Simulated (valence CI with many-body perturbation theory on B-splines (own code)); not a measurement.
## Sensitivity of CI+MBPT for Md87+

Calculated by relativistic CI+MBPT: four valence electrons over a frozen Dirac-Fock core [Ne], a basis of 6 s, 6 p, 5 d, 3 f, 1 g functions for each j, with the one-electron correlation potential Σ1, the two-electron term Σ2, the three-electron term Σ3, Breit, model QED; selected CI, second order for the rest, scaled by the run's own slope (own B-spline code, finite nucleus).

The last digits are not significant, and no measured levels were compared; by estimate large intervals hold to a few tenths of a per cent, small ones and those within an open d or f shell to about a per cent.

The reference run has the lowest level (3s^2 3p1/2^2) J=0 and an ionisation energy of 14565.7 eV. Its largest variational space holds 9971 state functions.

Levels are named by their leading jj configuration (3d3/2^4 stands for four electrons in 3d with j = 3/2), which in mixed levels can hold well under half, so a name can repeat and another be missing.

Changed runs:
A. scale of Σ1 1 → 0; scale of Σ2 1 → 0; three-electron term on → off
B. Breit term on → off
C. lowest core n in screening and Σ2 1 → 3
D. highest l in the core sums 6 → 2 (bad on purpose)

Excitation energies of the reference run in cm⁻¹, and shifts in cm⁻¹:

| Level | Reference | A | B | D |
| --- | --- | --- | --- | --- |
| (3s^2 3p1/2 3p3/2) J=1 | 13539300 | -6799 | +156016 | +182 |
| (3s^2 3p1/2 3p3/2) J=2 | 13638500 | -6341 | +167326 | +291 |
| (3s 3p1/2^2 3p3/2) J=2 | 15864700 | -2955 | +54994 | +267 |
| (3s 3p1/2^2 3p3/2) J=1 | 16121700 | -831 | +74742 | +1728 |
| (3s^2 3p1/2 3d3/2) J=2 | 16176100 | -411 | +172272 | +5578 |
| (3s^2 3p1/2 3d3/2) J=1 | 16818300 | +7585 | +130286 | +3842 |
| (3s 3p1/2^2 3d3/2) J=1 | 18562000 | +4394 | +45010 | +5531 |
| (3s 3p1/2^2 3d3/2) J=2 | 18657900 | +4962 | +54220 | +5576 |
| (3s^2 3p1/2 3d5/2) J=2 | 19165400 | +40 | +214366 | +5585 |
| (3s^2 3p1/2 3d5/2) J=3 | 19197200 | -693 | +233355 | +5658 |
| (3s 3p1/2^2 3d5/2) J=3 | 21497500 | +4150 | +114256 | +5559 |
| (3s 3p1/2^2 3d5/2) J=2 | 21676200 | +4877 | +105802 | +5640 |
| Ionisation energy (eV) | 14565.7 | -1.6 | +34.4 | +0.19 |

Run C: It gave no result: the setting left no core shell for the response of the core. The program said: "need at least one array to concatenate".

Timing: 5 timed runs behind this (1 unconverged or failed) lasted 7.9 to 13 s of wall time each (median 12 s), on one thread of Arm Neoverse V1. The hosts were shared, so the times are rough.
